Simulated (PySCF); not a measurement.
Compound: C5H8ClFO.
InChI=1S/C5H8ClFO/c1-3-5(2,7)4(6)8/h3H2,1-2H3/t5-/m0/s1

Method: TDDFT CAM-B3LYP/def2-SVPD, vertical, gas phase, core orbitals frozen in the response (PySCF 2.14.0, density-fitted response routines). The structure is a single GFN2-xTB conformer in the gas phase; no vibrational or solvent corrections. Torsions of this conformer, `[CH3:1][CH2:2][C@:3]([CH3:4])([F:5])[C:6](=[O:7])[Cl:8]`: C1–C2–C3–C4 -178°, C2–C3–C6–O7 120°.

```json
{"state": "S1", "E (eV)": "5.10", "E (kJ/mol)": "492", "λ (nm)": "243.0", "f": "0.0006", "main configurations (H = HOMO, L = LUMO)": "H→L (95%)"}
{"state": "S2", "E (eV)": "6.72", "E (kJ/mol)": "649", "λ (nm)": "184.4", "f": "0.0004", "main configurations (H = HOMO, L = LUMO)": "H-1→L (97%)"}
{"state": "S3", "E (eV)": "7.12", "E (kJ/mol)": "687", "λ (nm)": "174.2", "f": "0.0090", "main configurations (H = HOMO, L = LUMO)": "H-2→L (77%), H→L+2 (11%)"}
{"state": "S4", "E (eV)": "7.73", "E (kJ/mol)": "746", "λ (nm)": "160.4", "f": "0.048", "main configurations (H = HOMO, L = LUMO)": "H-3→L (94%)"}
{"state": "S5", "E (eV)": "8.13", "E (kJ/mol)": "785", "λ (nm)": "152.4", "f": "0.036", "main configurations (H = HOMO, L = LUMO)": "H-1→L+2 (39%), H-1→L+1 (20%)"}
{"state": "S6", "E (eV)": "8.24", "E (kJ/mol)": "795", "λ (nm)": "150.4", "f": "0.0016", "main configurations (H = HOMO, L = LUMO)": "H-2→L+2 (52%), H-2→L+1 (30%)"}
{"state": "S7", "E (eV)": "8.50", "E (kJ/mol)": "820", "λ (nm)": "145.9", "f": "0.028", "main configurations (H = HOMO, L = LUMO)": "H-5→L (52%), H-7→L (14%), H-6→L (14%)"}
{"state": "S8", "E (eV)": "8.54", "E (kJ/mol)": "824", "λ (nm)": "145.1", "f": "0.021", "main configurations (H = HOMO, L = LUMO)": "H→L+1 (57%), H→L+4 (14%), H→L+2 (11%)"}
```

Triplets, Tamm–Dancoff:

```csv
state,E (eV),λ (nm),"main configurations (H = HOMO, L = LUMO)"
T1,4.57,271.0,H→L (94%)
T2,5.89,210.3,H-2→L (74%)
T3,6.54,189.5,H-1→L (95%)
```

The lowest singlet comes at 243 nm (492 kJ/mol) in the ultraviolet; it is very weak; its leading configuration is HOMO→LUMO (95%). The most intense listed level is S4 at 7.73 eV (160 nm, f = 0.048), 2.63 eV above S1. Löwdin shares by element: HOMO oxygen 49%, chlorine 23%, carbon 17% or more; LUMO carbon 44% or more, oxygen 33%, chlorine 12%. Of the 8 states listed, 4 reach f = 0.01 and 1 stays under 0.0005. The listed states span 3.44 eV, and the widest gap between neighbours is 1.62 eV (S1 to S2). The oscillator strengths of these states sum to 0.145; summed over the whole spectrum of an exact calculation they would give the number of electrons, 72 (Thomas–Reiche–Kuhn). Singlets were solved by full linear response, triplets in the Tamm–Dancoff approximation.

The run took about 2.2 min of CPU time (one thread, shared machine).
